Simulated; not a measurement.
Basis-set extrapolation for `C/N=C(\C)[SiH3]` (PBE0-D4/def2-TZVP geometry, frozen core, the Gaussian-basis code of the program). Multiplicity 1, RHF reference.

|  | def2-TZVPP | def2-QZVPP |
| --- | --- | --- |
| HF | -462.268326 | -462.285527 |
| MP2 correlation | -0.842292 | -0.897564 |
| CCSD(T) correlation | -0.934547 | not run |

Energies in hartree. Use E(X) = E(∞) + A·exp(−7.88·√X) for Hartree–Fock and E(X) = E(∞) + B·X^(−2.97) for correlation, with X = 3 and 4, and add CCSD(T) minus MP2 of the smaller set to the MP2 limit.

Question: What is the CCSD(T) energy at the basis-set limit?

Answer: HF limit: -462.285527 + (-0.017201) × 0.13774 = -462.28790. MP2 limit: -0.897564 + (-0.055272) × 0.74074 = -0.93851. Higher-order term: -0.934547 − (-0.842292) = -0.09225. Total: -463.31866 hartree, 72.7 kcal/mol below CCSD(T)/def2-TZVPP.

Wall-clock times of runs on this molecule (14 atoms): PBE0-D4/def2-TZVPP single point, 3.5 s; CCSD(T)/def2-TZVPP single point, 4.8 min. They ran on 4 threads of Arm Neoverse V1. The hosts were shared with other jobs. The program was a development build.
